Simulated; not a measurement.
Reaction (ligand exchange at a Zn–C bond): `C[CH](C)[Zn][Cl]` + CH₃SH → `C[S][Zn][Cl]` + `CCC`

Calculated with an electronic-structure code (gas phase, PBE0-D4/def2-TZVP geometries, no zero-point term in ΔE). CBS: MP2 limit from def2 TZ/QZ plus the TZ coupled-cluster correction, frozen cores. This one scheme is used for every species. DFT in def2-TZVPP. Scalar relativity is left out up to krypton. One conformer a species, not always the lowest.

CCSD(T)/CBS gives -112.1 kJ/mol.

Question: Another level gave -102.4 kJ/mol. Which?
A. B97M-V/def2-TZVPP
B. PBE-D4/def2-TZVPP
C. BHLYP/def2-TZVPP
D. CCSD/def2-TZVPP

Answer: B. PBE-D4 -102.4, B97M-V -111.7, BHLYP -118.7, CCSD/def2-TZVPP -107.0 kJ/mol.

Question: What do rigid-rotor, harmonic-oscillator terms from PBE0-D4/def2-TZVP frequencies (298.15 K, 1 bar) make of the CCSD(T)/CBS value? (Best estimate.)

Answer: The calculation gave: ΔZPE = +8.9 kJ/mol, ΔH = -103.4 kJ/mol, ΔS = 0 J/(mol·K), ΔG = -103.5 kJ/mol.

Largest T1 diagnostic among the species: 0.013.

In def2-TZVPP, CCSD(T) changes the Hartree–Fock value by +30.1 kJ/mol (the triples alone add +3.2 kJ/mol) and MP2 changes it by +31.1 kJ/mol. From PBE to PBE0 (25 % exact exchange), in def2-TZVPP and without D4, ΔE moves by −7.3 kJ/mol. At CCSD(T), def2-SVP lies +9.2 kJ/mol from the extrapolated value and def2-TZVPP +8.3 kJ/mol.

CCSD(T)/CBS has its own doubt, a few kJ/mol, so smaller differences from it don't rank the levels.

Wall-clock times of runs on species here (6 to 12 atoms): CCSD(T)/def2-SVP single point (2 runs), 0.2 to 2.2 s each; PBE0-D4/def2-TZVPP single point (4 runs), 0.35 to 3.6 s each; PBE0-D4/def2-TZVP relaxation (4 runs), 2.7 to 24 s each; PBE0-D4/def2-TZVP vibrational analysis (4 runs), 7.5 s to 3.1 min each. They ran on 2 to 4 threads of Intel Xeon 6975P-C or Intel Xeon Platinum 8488C (where recorded). Some hosts were shared with other jobs. The program was a development build.
